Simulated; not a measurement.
Po16+, configuration [Xe] 4f14.

Method: Dirac Kohn-Sham, relativistic LDA (MacDonald-Vosko exchange, VWN5 correlation), spin-unpolarised, spherical densities, finite nucleus; Fermi nuclear charge, rms radius 5.5628 fm; computed with a radial shooting solver on a logarithmic mesh with Libxc functionals.

Energy parts (Ry):
total: -44195.1292
kinetic: 51663.6838
electron-nucleus: -110465.8052
Hartree: 15274.5641
exchange-correlation: -667.5718

Orbitals (lengths in bohr, moments of r in powers of bohr; r(max) is where P^2 peaks):
| orbital | occ. | eigenvalue (Ry) | r(max) | <r^4> | <r> |
|---|---|---|---|---|---|
| 1s1/2 | 2 | -6811.715 | 0.009533 | 3.195e-07 | 0.01562 |
| 2s1/2 | 2 | -1249.848 | 0.05574 | 0.00004520 | 0.06496 |
| 2p1/2 | 2 | -1203.759 | 0.04059 | 0.00002644 | 0.05314 |
| 2p3/2 | 4 | -1025.809 | 0.04850 | 0.00004368 | 0.06225 |
| 3s1/2 | 2 | -321.6007 | 0.1567 | 0.001620 | 0.1687 |
| 3p1/2 | 2 | -300.4997 | 0.1457 | 0.001393 | 0.1591 |
| 3p3/2 | 4 | -260.4295 | 0.1616 | 0.002013 | 0.1757 |
| 3d3/2 | 4 | -225.6205 | 0.1250 | 0.001304 | 0.1522 |
| 3d5/2 | 6 | -217.0961 | 0.1294 | 0.001455 | 0.1572 |
| 4s1/2 | 2 | -92.76959 | 0.3508 | 0.03455 | 0.3704 |
| 4p1/2 | 2 | -83.48880 | 0.3475 | 0.03594 | 0.3703 |
| 4p3/2 | 4 | -73.46161 | 0.3795 | 0.05075 | 0.4047 |
| 4d3/2 | 4 | -58.26838 | 0.3690 | 0.05622 | 0.4059 |
| 4d5/2 | 6 | -56.37486 | 0.3786 | 0.06208 | 0.4166 |
| 4f5/2 | 6 | -36.47390 | 0.3298 | 0.07768 | 0.4178 |
| 4f7/2 | 8 | -36.02027 | 0.3341 | 0.08149 | 0.4233 |
| 5s1/2 | 2 | -34.70910 | 0.7386 | 0.6067 | 0.7717 |
| 5p1/2 | 2 | -31.19267 | 0.7632 | 0.7208 | 0.8024 |
| 5p3/2 | 4 | -28.76458 | 0.8257 | 0.9580 | 0.8635 |
| 5d3/2 | 0 | -23.30873 | 0.8916 | 1.402 | 0.9425 |
| 5d5/2 | 0 | -22.88964 | 0.9104 | 1.506 | 0.9602 |
| 6s1/2 | 0 | -17.99941 | 1.393 | 6.055 | 1.386 |

The highest occupied level is 5p3/2 at -391.36 eV. Summed over all electrons, <r^2> = 12.93 bohr^2, which gives a Langevin (diamagnetic) susceptibility term of -10.2 x 10^-6 cm^3/mol. For comparison, the ionisation energy in NIST's Atomic Spectra Database is 416 eV (theoretical). In exact Kohn-Sham theory the highest level is minus the ionisation energy; the functional's error, spin-orbit coupling or QED terms that a run lacks, the filling of open shells and the uncertainty of a tabulated value can all part the two. The density falls to 0.001 e/bohr^3 at r = 1.89 bohr.

Run time: the calculation behind this took 0.15 s (wall time) on one thread (processor not recorded).
